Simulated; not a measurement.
# Abstraction of Cl: AlClF2 + C4H9O → AlF2 + C4H9ClO

Species: AlClF2 `[F][Al]([F])[Cl]`, singlet; C4H9O `[CH2]COCC`, doublet; AlF2 `[F][Al][F]`, doublet; C4H9ClO (2-chloroethyl ethyl ether) `CCOCCCl`, singlet. A radical takes Cl: the energy is the difference in strength between the Al–Cl bond broken and the C–Cl bond made.

Shapes, held fixed at every level: PBE0-D4/def2-TZVP. Flexible molecules stand in one conformer, not always the lowest. Programs: an electronic-structure code. Electronic energies: no zero-point or thermal term.

```
               level                    kind  ΔE (kJ/mol)  less CCSD(T)/CBS estimate
   PBE-D4/def2-TZVPP                     GGA        +99.5                      -20.2
r2SCAN-D4/def2-TZVPP                meta-GGA       +128.3                       +8.6
  PBE0-D4/def2-TZVPP           global hybrid       +111.3                       -8.4
  wB97M-V/def2-TZVPP  range-separated hybrid       +123.6                       +3.9
   B2PLYP/def2-TZVPP           double hybrid       +118.9                       -0.8
  CCSD(T)/def2-TZVPP   coupled cluster or CI       +119.5                       -0.2
CCSD(T)/CBS estimate   coupled cluster or CI       +119.7                        0.0
```

The highest level, CCSD(T)/CBS estimate, gives ΔE = +119.7 kJ/mol; the levels span +99.5 to +128.3. The column of differences is taken from that level and isn't an error. No measured value is set beside it here. Open shells run unrestricted. The CBS estimate extrapolates MP2 from def2-TZVPP and def2-QZVPP and adds CCSD(T) − MP2 in the triple-zeta set, cores frozen.

Run times: 27 of the runs behind this (inputs of 3 to 15 atoms) needed 0.85 s to 2.4 min of wall time each (median 3.5 s), on 2 to 4 threads of AMD EPYC 7R13 or Arm Neoverse V1 (where recorded), plus one NVIDIA H100 GPU for 13 of the runs. Some hosts and some GPUs were shared, so the times are rough. The program was a development build.
